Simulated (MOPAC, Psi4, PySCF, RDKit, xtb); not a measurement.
Two geometries of C2H4N2Si2, SMILES N#C[SiH2][SiH2]C#N, relaxed at B3LYP-D3(BJ)/def2-SVP with one dihedral held; other torsions can differ between them too.

Structure A

```
10

N      3.3463    -0.1589    -0.9890
C      2.4015    -0.3218    -0.3341
Si     0.8526    -0.5490     0.6651
Si    -0.9522     0.0163    -0.7371
C     -0.8853    -1.1393    -2.1894
N     -0.8130    -1.8860    -3.0755
H      0.7789    -1.9695     1.0933
H      0.9258     0.3581     1.8408
H     -0.8280     1.4073    -1.2434
H     -2.2540    -0.1851    -0.0476
```

Structure B

```
10

N      3.3771    -0.4206    -1.0492
C      2.4219    -0.4343    -0.3896
Si     0.8853    -0.4507     0.6494
Si    -0.9483     0.1611    -0.7192
C     -0.3180     0.4799    -2.4347
N      0.0874     0.6769    -3.5046
H      0.7130    -1.8253     1.1883
H      1.0723     0.5225     1.7573
H     -1.5875     1.4098    -0.2275
H     -1.9460    -0.9383    -0.7959
```

Problem. Which is lower in energy at the level Psi4 with DF-MP2 (frozen core)/cc-pVTZ // B3LYP-D3(BJ)/def2-SVP, and by how much?

Solution. A is lower, by 6.06 kJ/mol (dihedral C2–Si3–Si4–C5: 60° in A, 0° in B).

E(B) − E(A) in kJ/mol at the other levels, on the same two geometries: MMFF94 // B3LYP-D3(BJ)/def2-SVP (RDKit) 10.83; B3LYP/def2-TZVP // B3LYP-D3(BJ)/def2-SVP (Psi4) 6.75; B3LYP-D3(BJ)/def2-TZVP // B3LYP-D3(BJ)/def2-SVP (Psi4) 6.36; PBE/def2-TZVP // B3LYP-D3(BJ)/def2-SVP (Psi4) 6.26; PBE-D3(BJ)/def2-TZVP // B3LYP-D3(BJ)/def2-SVP (Psi4) 6.01; wB97M-V/def2-TZVP // B3LYP-D3(BJ)/def2-SVP (Psi4) 6.34; HF/cc-pVTZ // B3LYP-D3(BJ)/def2-SVP (Psi4) 7.10; UFF // B3LYP-D3(BJ)/def2-SVP (RDKit) 5.60; PM6, restricted, heats of formation // B3LYP-D3(BJ)/def2-SVP (MOPAC) 4.18; PM3, restricted, heats of formation // B3LYP-D3(BJ)/def2-SVP (MOPAC) 2.31; GFN1-xTB // B3LYP-D3(BJ)/def2-SVP (xtb) 1.34; restricted B3LYP/6-31G*, spherical d, density fitting // B3LYP-D3(BJ)/def2-SVP (PySCF) 5.81; restricted B3LYP/6-311+G**, spherical d, density fitting // B3LYP-D3(BJ)/def2-SVP (PySCF) 6.67; restricted Hartree-Fock/STO-3G // B3LYP-D3(BJ)/def2-SVP (PySCF) 5.28; restricted M06-2X/6-31G*, spherical d, density fitting // B3LYP-D3(BJ)/def2-SVP (PySCF) 5.30.

MMFF94 has few fitted parameters for silicon.
